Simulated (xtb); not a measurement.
xtb input (GFN1-xTB):

```bash
xtb mol.xyz --gfn 1 --sp --chrg 1 --uhf 0
```
mol.xyz:
```
9

C     -0.41242515     1.13172067     0.09549684
C     -1.17432082    -0.26707102    -0.02010710
C      0.23743747    -0.10853685    -0.10731364
O      1.36600834    -0.64794088     0.00404908
H     -0.24098977     1.64340885     1.03950987
H     -0.60514458     1.78075226    -0.75351799
H     -1.76007099    -0.34683833    -0.93084648
H     -1.57583831    -0.80209227     0.83718457
H      1.34982802    -1.62838038    -0.03317929
```

End of the output:

```
         :::::::::::::::::::::::::::::::::::::::::::::::::::::
         ::                     SUMMARY                     ::
         :::::::::::::::::::::::::::::::::::::::::::::::::::::
         :: total energy             -13.171183334898 Eh    ::
         :: gradient norm              0.037657754269 Eh/a0 ::
         :: HOMO-LUMO gap              3.979649637501 eV    ::
         ::.................................................::
         :: SCC energy               -13.340400095708 Eh    ::
         :: -> electrostatic           0.150156130043 Eh    ::
         :: repulsion energy           0.171294433091 Eh    ::
         :: dispersion energy         -0.002077672282 Eh    ::
         :: halogen bond corr.         0.000000000000 Eh    ::
         :: add. restraining           0.000000000000 Eh    ::
         :: total charge               1.000000000000 e     ::
         :::::::::::::::::::::::::::::::::::::::::::::::::::::

           -------------------------------------------------
          |                Property Printout                |
           -------------------------------------------------

    * Orbital Energies and Occupations

         #    Occupation            Energy/Eh            Energy/eV
      -------------------------------------------------------------
         1        2.0000           -1.1006179             -29.9493
         2        2.0000           -0.9698400             -26.3907
         3        2.0000           -0.9338256             -25.4107
         4        2.0000           -0.9027604             -24.5654
         5        2.0000           -0.8826241             -24.0174
         6        2.0000           -0.8471599             -23.0524
         7        2.0000           -0.8123188             -22.1043
         8        2.0000           -0.7937476             -21.5990
         9        2.0000           -0.7373575             -20.0645
        10        2.0000           -0.7219430             -19.6451
        11        2.0000           -0.7156851             -19.4748 (HOMO)
        12                         -0.5694356             -15.4951 (LUMO)
        13                         -0.3775622             -10.2740
        14                         -0.3670940              -9.9891
        15                         -0.3349345              -9.1140
        16                         -0.3277878              -8.9196
        17                         -0.3008266              -8.1859
Note: The following floating-point exceptions are signalling: IEEE_DENORMAL
normal termination of xtb
        18                         -0.2703025              -7.3553
        19                         -0.1010277              -2.7491
        20                         -0.0704469              -1.9170
        21                          0.0627381               1.7072
        22                          0.0919882               2.5031
       ...                                ...                  ...
        26                          0.4418815              12.0242
      -------------------------------------------------------------
                  HL-Gap            0.1462494 Eh            3.9796 eV
             Fermi-level           -0.6425604 Eh          -17.4850 eV

  Mulliken/CM5 charges         n(s)   n(p)   n(d)
     1C    -0.04700 -0.14683   1.032  3.015  0.000
     2C    -0.07162 -0.17201   1.037  3.034  0.000
     3C     0.44256  0.45501   1.021  2.537  0.000
     4O    -0.33568 -0.53274   1.676  4.660  0.000
     5H     0.14395  0.19863   0.856  0.000  0.000
     6H     0.14363  0.19856   0.856  0.000  0.000
     7H     0.14023  0.19504   0.860  0.000  0.000
     8H     0.13549  0.18988   0.865  0.000  0.000
     9H     0.44844  0.61446   0.552  0.000  0.000

Wiberg/Mayer (AO) data.
largest (>0.10) Wiberg bond orders for each atom

 ---------------------------------------------------------------------------
     #   Z sym  total        # sym  WBO       # sym  WBO       # sym  WBO
 ---------------------------------------------------------------------------
     1   6 C    3.922 --     3 C    1.106     6 H    0.922     5 H    0.921
                             2 C    0.896
     2   6 C    3.924 --     3 C    1.091     8 H    0.927     7 H    0.926
                             1 C    0.896
     3   6 C    3.720 --     4 O    1.437     1 C    1.106     2 C    1.091
     4   8 O    2.360 --     3 C    1.437     9 H    0.774
     5   1 H    0.977 --     1 C    0.921
     6   1 H    0.979 --     1 C    0.922
     7   1 H    0.980 --     2 C    0.926
     8   1 H    0.980 --     2 C    0.927
     9   1 H    0.807 --     4 O    0.774
 ---------------------------------------------------------------------------

Topologies differ in total number of bonds
Writing topology from bond orders to xtbtopo.mol

 dipole moment from electron density (au)
     X       Y       Z
  -0.3489  -0.7910  -0.1174  total (Debye):    2.218

           -------------------------------------------------
          | TOTAL ENERGY              -13.171183334898 Eh   |
          | GRADIENT NORM               0.037657754269 Eh/α |
          | HOMO-LUMO GAP               3.979649637501 eV   |
           -------------------------------------------------

------------------------------------------------------------------------
------------------------------------------------------------------------
 total:
 SCF:
```
